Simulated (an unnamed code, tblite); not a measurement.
Cost and result up the ladder for InMe3 (C₃H₉In) (13 atoms). Total charge 0; singlet. Geometry: r2SCAN-D4/def2-SVP.

```xyz
13

In   -0.001   -0.004   -0.005
C     1.526   -1.245    0.932
H     1.093   -2.025    1.575
H     2.194   -0.616    1.543
H     2.148   -1.726    0.160
C     0.577    1.561   -1.408
H     0.288    2.546   -1.007
H     0.046    1.429   -2.364
H     1.660    1.567   -1.602
C    -2.104   -0.321    0.471
H    -2.767    0.346   -0.101
H    -2.274   -0.146    1.546
H    -2.385   -1.365    0.261
```

The unnamed code on 4 threads of AMD EPYC 7R43 on a shared host; xTB runs through tblite. Times are rough, summed over both states, and most runs start from the orbitals of an earlier one. PBE0-D4/def2-TZVP serves as the yardstick here, not as an exact answer. The other state is a triplet.

In the def2 sets In takes a core potential; there is no spin–orbit coupling. The xTB rows come from tblite. HOMO above LUMO, or a gap near zero within one spin, warns that the state may not be the lowest or that an electron is smeared out.

Run but left out: PBE-D4/def2-TZVP (triplet: an occupied level 0.31 eV above an empty one).

xTB has no spin-polarisation term.

| level | functions | wall time |
| --- | --- | --- |
| GFN2-xTB | 30 | – |
| GFN1-xTB | 39 | – |
| PBE0-D4/def2-TZVP | 197 | 18 s |
| r2SCAN-D4/def2-TZVP | 197 | 22 s |

Problem. Estimate what each level gives for the vertical triplet (eV).

Solution. 
| level | vertical triplet (eV) | difference from PBE0-D4/def2-TZVP (eV) | remarks |
| --- | --- | --- | --- |
| GFN2-xTB | 4.28 | -0.20 | – |
| GFN1-xTB | 5.24 | 0.75 | – |
| PBE0-D4/def2-TZVP | 4.48 | 0.00 | – |
| r2SCAN-D4/def2-TZVP | 4.25 | -0.24 | gap within one spin near zero (triplet) |
